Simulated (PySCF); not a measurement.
Job file and geometry (Å, from GFN2-xTB) of an NMR shielding run on `F[C@@H]1CC[CH2][GeH2]1`, C₄H₉FGe, PySCF, GIAO PBE0/pcSseg-1 NMR shielding, non-relativistic, gas phase; density fitting, a coarse starting grid and PySCF grid level 2 are the driver's defaults:

```
$ OMP_NUM_THREADS=1 python probes_run.py task.json out

{"job": {"kind": "nmr", "xc": "PBE0", "basis": "pcSseg-1"}, "charge": 0, "multiplicity": 1}
F     -1.414466     1.486411     1.021680
C     -0.736123     1.205521    -0.162452
C     -1.120790    -0.183066    -0.649535
C     -0.393885    -1.220601     0.205506
C      1.108458    -0.934892     0.169362
Ge     1.203214     1.042631     0.300017
H     -1.036523     1.986045    -0.865056
H     -0.805685    -0.275164    -1.691706
H     -2.201908    -0.322025    -0.598114
H     -0.757043    -1.135664     1.231805
H     -0.611437    -2.230029    -0.147539
H      1.631016    -1.463141     0.964526
H      1.531827    -1.266251    -0.780328
H      2.128144     1.710588    -0.682362
H      1.470788     1.607627     1.662284
```

Question: What does the program print?

Answer: 
```
coarse grid: 55688 points
cycle   1  E = -2333.7893518201  dE = -9.952e-02  |g| = 9.727e-01  |ddm| = 3.462e+00
cycle   2  E = -2333.7289311320  dE =  6.042e-02  |g| = 1.103e+00  |ddm| = 1.139e+00
cycle   3  E = -2333.8770116063  dE = -1.481e-01  |g| = 1.307e-01  |ddm| = 7.545e-01
cycle   4  E = -2333.8794793086  dE = -2.468e-03  |g| = 5.369e-02  |ddm| = 1.021e-01
cycle   5  E = -2333.8798407216  dE = -3.614e-04  |g| = 7.186e-03  |ddm| = 3.421e-02
cycle   6  E = -2333.8798508165  dE = -1.009e-05  |g| = 2.619e-03  |ddm| = 8.200e-03
cycle   7  E = -2333.8798524448  dE = -1.628e-06  |g| = 4.916e-04  |ddm| = 2.431e-03
final grid: 117824 points
cycle   8  E = -2333.8798052615  dE = -3.077e-08  |g| = 5.867e-04  |ddm| = 1.736e-03
cycle   9  E = -2333.8798052069  dE =  5.456e-08  |g| = 7.857e-04  |ddm| = 1.152e-03
cycle  10  E = -2333.8798053386  dE = -1.317e-07  |g| = 5.418e-05  |ddm| = 6.244e-04
cycle  11  E = -2333.8798053392  dE = -5.389e-10  |g| = 1.471e-05  |ddm| = 5.451e-05
converged SCF energy = -2333.8798053392

GIAO shielding tensors (ppm)
atom      isotropic    diamagn.    paramagn.     s11        s22        s33       span
  0 F      405.177     475.488     -70.311    329.336    430.605    455.591    126.255
  1 C       92.562     245.507    -152.945     50.095     76.856    150.735    100.640
  2 C      145.109     248.993    -103.884    133.092    147.804    154.431     21.339
  3 C      158.481     247.478     -88.997    133.740    167.885    173.818     40.077
  4 C      174.719     248.832     -74.112    160.145    169.277    194.736     34.591
  5 Ge    1455.589    2754.385   -1298.796   1333.925   1462.506   1570.336    236.411
  6 H       26.202      29.691      -3.489     23.181     25.841     29.583      6.402
  7 H       30.707      31.017      -0.310     26.340     28.019     37.762     11.422
  8 H       29.228      29.561      -0.333     24.501     26.918     36.265     11.764
  9 H       29.931      30.772      -0.841     25.736     27.596     36.463     10.727
 10 H       29.610      29.705      -0.095     23.579     27.494     37.758     14.178
 11 H       30.248      29.404       0.845     24.959     27.233     38.553     13.595
 12 H       30.938      30.038       0.900     25.100     28.164     39.549     14.449
 13 H       27.411      28.647      -1.237     21.073     21.487     39.672     18.599
 14 H       27.595      28.624      -1.029     21.365     21.852     39.567     18.203
```

Relativistic effects, spin–orbit coupling among them, are left out; they matter for Ge and for the light atoms bonded to it.

Size and cost of the density-fitted run: 171 basis functions, 55 s wall time on 1 thread of an Arm Neoverse N1, shared host; peak memory 0.77 GiB.
